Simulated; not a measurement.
HGa, singlet, geometry from GFN2-xTB (such geometries of metal compounds can be far from the true shape).

The input:
Input:
```yaml
crystal:
  periodic: [false, false, false]
  atoms:
    - {symbol: Ga, position_ang: [-0.00000000, -0.00000000, -0.05952365]}
    - {symbol: H, position_ang: [0.00000000, 0.00000000, 1.84523317]}
basis:
  gaussian:
    orbitals: 6-31G
hamiltonian:
  xc: r2scan
```

Q: What does this run give for the total energy, number of basis functions?

A: 
```
Quantity                          Result
-------------------------  -------------
total energy               -1925.0279 Eh
number of basis functions             31
```
